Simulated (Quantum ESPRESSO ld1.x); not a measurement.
Values are calculated unless marked as measured or tabulated.
One sound ld1.x (Quantum ESPRESSO 7.5) input for the polonium ion Po3+ gives E = -22191.931 hartree in 28 iterations:

```
 &input
    zed=84.0,
    iswitch=1,
    rel=1,
    dft='BLYP',
    config='[Hg] 6p1',
    prefix='ld1',
    max_out_wfc=37,
    file_charge='ld1.rho',
 /
```

Changed or added lines, one case at a time, and what came of them:

- rel=2 cau_fact=61.65: crashed. The program stops in dirsol with "no classical turning point found": with c below Z the Dirac equation of a point nucleus has no 1s solution.
- lsd=2: refused. The program stops in ld1_readin with "lsd not correct": lsd takes 0 or 1.
- atom='Po': harmless. atom and zed name the same element, and the result equals that of the sound run.
- isic=1 latt=1: refused. The program stops in ld1_readin with "isic and latter correction not allowed": the two corrections exclude each other.
- config='[Hg] 6p1 6p1': refused. The program stops in el_config with "wavefunction 6P found too many times": a shell may stand twice only as spin up and down (lsd = 1) or as its two j (rel = 2, l > 0), within their capacities.
- lsd=1 dft='PW91': silently wrong. The run ends normally, but in this build (ld1.x 7.5) Etot and Exc of a spin-polarised run lack the gradient corrections of exchange and correlation and come out near their LSDA values (nitrogen, PBE: -54.132 hartree against -54.536 from two other codes). The eigenvalues and orbitals are those of the GGA; the energies must not be used.
- config='[Hg] 6p1 8s1': refused. The program stops in el_config with "wrong main quantum number": the config string takes n from 1 to 7 alone.
